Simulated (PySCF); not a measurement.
trans-Sn(NCMe)2Cl4, C₄H₆Cl₄N₂Sn.
Geometry (PBE0-D3(BJ)/def2-SVP, Å), atoms numbered from 1 in this order:
```
atom  x, y, z in Å
Sn1    0.084    0.015    0.004
N2     0.079   -0.010    2.321
C3     0.022   -0.015    3.470
C4    -0.051   -0.021    4.913
H5     0.445    0.875    5.313
H6     0.446   -0.919    5.305
H7    -1.105   -0.022    5.227
N8     0.057    0.027   -2.313
C9     0.001    0.016   -3.462
C10   -0.070    0.002   -4.906
H11   -0.704   -0.834   -5.236
H12    0.940   -0.121   -5.324
H13   -0.500    0.947   -5.264
Cl14   2.470    0.028   -0.014
Cl15  -2.304    0.002    0.014
Cl16   0.068    2.401    0.033
Cl17   0.093   -2.373   -0.018
```

The closed-shell ground state was solved at several levels (PySCF, density fitting, gas phase). Atoms past krypton carry effective core potentials; spin–orbit coupling is left out.

```tsv
level	basis functions	total energy (Eh)	HOMO (eV)	LUMO (eV)	gap (eV)	dipole (D)
KT2/pcSseg-1 (def2-TZVP on Sn)	278	-2340.0831	-5.93	-2.78	3.15	0.48
PBE0/pcSseg-1 (def2-TZVP on Sn)	278	-2319.7813	-7.22	-1.84	5.38	0.48
```

Problem. What might PBE0/def2-SVPD (308 basis functions) give for the same quantities?

Solution. Total energy -2319.1371 Eh, HOMO -7.31 eV, LUMO -2.04 eV, gap 5.27 eV, dipole 0.47 D.

Problem. Over all these levels, which gives the widest orbital gap and which the narrowest?

Solution. PBE0/pcSseg-1 (def2-TZVP on Sn) (global hybrid, 25 % exact exchange) has the widest, 5.38 eV, and KT2/pcSseg-1 (def2-TZVP on Sn) (GGA) the narrowest, 3.15 eV. The two share the basis. From the narrowest to the widest the HOMO moves by -1.29 eV and the LUMO by +0.94 eV.

Problem. How far do the dipole and the HOMO energy spread over the levels?

Solution. The dipole runs from 0.47 to 0.48 D (mean 0.48 D) and the HOMO from -7.31 to -5.93 eV.

Wall times with 17 atoms in the input: KT2/pcSseg-1 Sn:def2-TZVP NMR shielding, 2.1 min; PBE0/pcSseg-1 Sn:def2-TZVP NMR shielding, 3.1 min; TDDFT PBE0/def2-SVPD, 3.5 min. They ran on one thread of Intel Xeon at 2.7 GHz. This isn't a like-for-like benchmark. The hosts were shared with other jobs.
